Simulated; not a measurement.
Reactions of BFH6OSi2 (`FBO[SiH2][SiH3]`).

Program: an electronic-structure code. Geometries: PBE0-D4/def2-TZVP. ΔE: electronic, gas phase. CCSD(T)/CBS is the MP2 limit (def2-TZVPP, def2-QZVPP) plus CCSD(T) − MP2 in def2-TZVPP, frozen cores. This one scheme is used for every species. For Br outer-core shells are correlated without core-valence functions, which leaves a few kJ/mol of doubt a bond. Scalar relativity is left out up to krypton. Each species was taken in one conformer, which may not be the lowest.

Problem. Order these by ΔE at CCSD(T)/CBS, lowest first. (An estimate is asked.)
A. `FBO[SiH2][SiH3]` + `[SiH3]CN[SiH2]Cl` → `[SiH3][SiH2]N[SiH2]Cl` + `FBOC[SiH3]`
B. `FBO[SiH2][SiH3]` + CH₃SH → `CS[SiH2][SiH3]` + `OBF`
C. `FBO[SiH2][SiH3]` + `[OH][Al]([OH])[Br]` → `[OH][Al]([Br])[O][SiH3]` + `FBO[SiH3]`
D. `FBO[SiH2][SiH3]` + NH₃ → `N[SiH2]OBF` + SiH₄
E. `FBO[SiH2][SiH3]` + `OCF` → `FCO[SiH2][SiH3]` + `OBF`
F. `FBO[SiH2][SiH3]` + `[NH2][AlH2]` → `[NH2][AlH][BH]F` + `O[SiH2][SiH3]`

Solution. C (-1.15 eV), D (-0.74 eV), E (+0.06 eV), B (+0.22 eV), A (+0.52 eV), F (+2.04 eV).

Largest T1 diagnostic: 0.014, for `[NH2][AlH][BH]F`.

Wall times of runs on species here (4 to 13 atoms): PBE0-D4/def2-TZVPP single point (18 runs), 0.35 to 8 s each; PBE0-D4/def2-TZVP vibrational analysis (12 runs), 7.5 s to 6.3 min each. They ran on 2 to 4 threads of various AMD EPYC, Arm Neoverse and Intel Xeon processors (where recorded). Some hosts were shared with other jobs. The program was a development build.
